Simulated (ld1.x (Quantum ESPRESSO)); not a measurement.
## Scattering properties, PAW potential for thulium (Tm)

thulium, PAW, made with ld1.x (Quantum ESPRESSO) 7.5 (PBE, fully relativistic). Core [Kr] 4d10 4f13, reference 5s2 5p6 5d0 6s1.75 6p0.25. Waves: 5s (bound): rcut 1.60, rcutus 2.25 bohr; 6s (bound): rcut 1.60, rcutus 2.25 bohr; 5p (bound): rcut 2.10, rcutus 2.40 bohr; 6p (bound): rcut 2.10, rcutus 2.40 bohr; 5d (bound, empty): rcut 1.75, rcutus 2.25 bohr; 5d channel at 0.3 Ry: rcut 1.75, rcutus 2.25 bohr. Local part: all-electron potential smoothed inside 2.15 bohr (lloc = -2). Core correction: Bessel-smoothed model core inside 1.10 bohr. Augmentation charge: BG, radius 1.25 bohr.

Open shells are filled in proportion to 2j + 1 (rel_dist='average').

The phase is arctan(r·u′/u) with u = r·R(r), unwrapped; energies in Ry, scanned from -6 to 5 Ry. A pole is an energy at which the radial function vanishes at the test radius. The pseudo phase is shifted by a multiple of π to meet the all-electron one at the reference energy, and phase errors are pseudo minus all-electron; the curves can meet again beyond the range given. Levels narrower than the energy grid can be missing from the lists of poles.

For each channel, where are the poles, and over which energies does the pseudopotential scatter like the atom?

| channel | radius (bohr) | reference energy (Ry) | poles, all-electron | poles, pseudo | unbroken range about the reference energy with phases within 0.05 rad | phase error 1 Ry above the reference energy (rad) |
| --- | --- | --- | --- | --- | --- | --- |
| s | 2.61 | -0.30 | -3.87, 3.52 | -3.87, 3.46 | the whole range | -0.002 |
| p1/2 | 2.61 | -0.11 | -2.12, 4.83 | -2.12, 4.46 | the whole range | -0.006 |
| p3/2 | 2.61 | -0.09 | -1.61 | -1.61, 4.86 | below 1.9 | -0.003 |
| d3/2 | 2.61 | -0.09 | 1.06 | 1.06 | the whole range | -0.000 |
| d5/2 | 2.61 | -0.07 | 1.15 | 1.15 | the whole range | -0.000 |

The ghost test of this file was not conclusive.

Phases in the p1/2 channel:

```json
{"E (Ry)": "-6.00", "all-electron": "1.400", "pseudo": "1.399"}
{"E (Ry)": "-5.74", "all-electron": "1.395", "pseudo": "1.395"}
{"E (Ry)": "-5.48", "all-electron": "1.389", "pseudo": "1.389"}
{"E (Ry)": "-5.22", "all-electron": "1.383", "pseudo": "1.383"}
{"E (Ry)": "-4.96", "all-electron": "1.377", "pseudo": "1.376"}
{"E (Ry)": "-4.70", "all-electron": "1.369", "pseudo": "1.368"}
{"E (Ry)": "-4.44", "all-electron": "1.359", "pseudo": "1.359"}
{"E (Ry)": "-4.18", "all-electron": "1.349", "pseudo": "1.348"}
{"E (Ry)": "-3.92", "all-electron": "1.335", "pseudo": "1.335"}
{"E (Ry)": "-3.66", "all-electron": "1.318", "pseudo": "1.317"}
{"E (Ry)": "-3.40", "all-electron": "1.293", "pseudo": "1.293"}
{"E (Ry)": "-3.14", "all-electron": "1.255", "pseudo": "1.254"}
{"E (Ry)": "-2.88", "all-electron": "1.178", "pseudo": "1.177"}
{"E (Ry)": "-2.62", "all-electron": "0.912", "pseudo": "0.911"}
{"E (Ry)": "-2.36", "all-electron": "-1.068", "pseudo": "-1.068"}
{"E (Ry)": "-2.10", "all-electron": "-1.582", "pseudo": "-1.583"}
{"E (Ry)": "-1.84", "all-electron": "-1.690", "pseudo": "-1.690"}
{"E (Ry)": "-1.58", "all-electron": "-1.744", "pseudo": "-1.744"}
{"E (Ry)": "-1.32", "all-electron": "-1.783", "pseudo": "-1.783"}
{"E (Ry)": "-1.06", "all-electron": "-1.817", "pseudo": "-1.817"}
{"E (Ry)": "-0.80", "all-electron": "-1.852", "pseudo": "-1.852"}
{"E (Ry)": "-0.54", "all-electron": "-1.891", "pseudo": "-1.891"}
{"E (Ry)": "-0.28", "all-electron": "-1.938", "pseudo": "-1.938"}
{"E (Ry)": "-0.02", "all-electron": "-1.999", "pseudo": "-1.999"}
{"E (Ry)": "0.24", "all-electron": "-2.081", "pseudo": "-2.082"}
{"E (Ry)": "0.50", "all-electron": "-2.202", "pseudo": "-2.203"}
{"E (Ry)": "0.76", "all-electron": "-2.392", "pseudo": "-2.395"}
{"E (Ry)": "1.02", "all-electron": "-2.707", "pseudo": "-2.716"}
{"E (Ry)": "1.28", "all-electron": "-3.181", "pseudo": "-3.202"}
{"E (Ry)": "1.54", "all-electron": "-3.676", "pseudo": "-3.703"}
{"E (Ry)": "1.80", "all-electron": "-4.021", "pseudo": "-4.045"}
{"E (Ry)": "2.06", "all-electron": "-4.229", "pseudo": "-4.250"}
{"E (Ry)": "2.32", "all-electron": "-4.359", "pseudo": "-4.378"}
{"E (Ry)": "2.58", "all-electron": "-4.446", "pseudo": "-4.463"}
{"E (Ry)": "2.84", "all-electron": "-4.508", "pseudo": "-4.524"}
{"E (Ry)": "3.10", "all-electron": "-4.554", "pseudo": "-4.571"}
{"E (Ry)": "3.36", "all-electron": "-4.591", "pseudo": "-4.608"}
{"E (Ry)": "3.62", "all-electron": "-4.620", "pseudo": "-4.638"}
{"E (Ry)": "3.88", "all-electron": "-4.645", "pseudo": "-4.664"}
{"E (Ry)": "4.14", "all-electron": "-4.666", "pseudo": "-4.687"}
{"E (Ry)": "4.40", "all-electron": "-4.685", "pseudo": "-4.707"}
{"E (Ry)": "4.66", "all-electron": "-4.702", "pseudo": "-4.727"}
{"E (Ry)": "4.92", "all-electron": "-4.718", "pseudo": "-4.746"}
```

Time and hardware: the run behind this took 2.9 s (wall time) on one thread (processor not recorded).
